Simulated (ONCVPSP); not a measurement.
astatine (At) ONCV: all-electron and pseudo phase curves

astatine (At), optimised norm-conserving Vanderbilt (ONCV), made with ONCVPSP 4.0.1 (PBEsol, scalar-relativistic). Core [Kr] 4d10 4f14, reference 5s2 5p6 5d10 6s1.75 6p5.25. Waves: 5s+6s: rc 1.30 bohr, ncon 4, nbas 8, qcut 9 1/bohr, 2 projectors; 5p+6p: rc 1.20 bohr, ncon 4, nbas 9, qcut 11.1 1/bohr, 2 projectors; 5d: rc 1.80 bohr, ncon 4, nbas 8, qcut 9.8 1/bohr, 1 projector. Local part: polynomial inside 1.05 bohr (lpopt 4, dvloc0 0 Ha). Core correction: none.

The phase is arctan(r·R′/R) of the radial function R(r), unwrapped; energies in Ha, scanned from -8 to 5 Ha. A pole is an energy at which the radial function vanishes at the test radius. The pseudo phase is shifted by a multiple of π to meet the all-electron one at the reference energy, and phase errors are pseudo minus all-electron; the curves can meet again beyond the range given. Levels narrower than the energy grid can be missing from the lists of poles.

```tsv
channel	radius (bohr)	reference energy (Ha)	poles, all-electron	poles, pseudo	unbroken range about the reference energy with phases within 0.05 rad	phase error 1 Ha above the reference energy (rad)
s	1.32	-0.72	-6.28	-6.28	the whole range	-0.000
p	1.22	-0.25	-2.37	-2.37	the whole range	-0.000
d	1.83	-1.47	-1.10	-1.10	below 1.3	-0.001
```

Phases in the d channel:

```
E (Ha)  all-electron  pseudo
 -7.96         1.403   1.403
 -7.60         1.398   1.398
 -7.24         1.393   1.393
 -6.88         1.386   1.386
 -6.52         1.379   1.379
 -6.16         1.372   1.372
 -5.80         1.363   1.363
 -5.44         1.353   1.353
 -5.08         1.341   1.341
 -4.72         1.327   1.327
 -4.36         1.310   1.310
 -4.00         1.288   1.288
 -3.64         1.260   1.260
 -3.28         1.222   1.221
 -2.92         1.161   1.161
 -2.56         1.052   1.051
 -2.20         0.777   0.776
 -1.84        -0.291  -0.294
 -1.48        -1.296  -1.296
 -1.12        -1.563  -1.563
 -0.76        -1.686  -1.687
 -0.40        -1.773  -1.774
 -0.04        -1.854  -1.857
  0.32        -1.949  -1.955
  0.68        -2.079  -2.092
  1.04        -2.290  -2.318
  1.40        -2.668  -2.733
  1.76        -3.272  -3.371
  2.12        -3.825  -3.901
  2.48        -4.143  -4.192
  2.84        -4.319  -4.353
  3.20        -4.426  -4.452
  3.56        -4.497  -4.520
  3.92        -4.549  -4.569
  4.28        -4.589  -4.608
  4.64        -4.620  -4.639
  5.00        -4.647  -4.667
```

The ONCVPSP run behind this took 3.4 s (wall time) on one thread (processor not recorded).
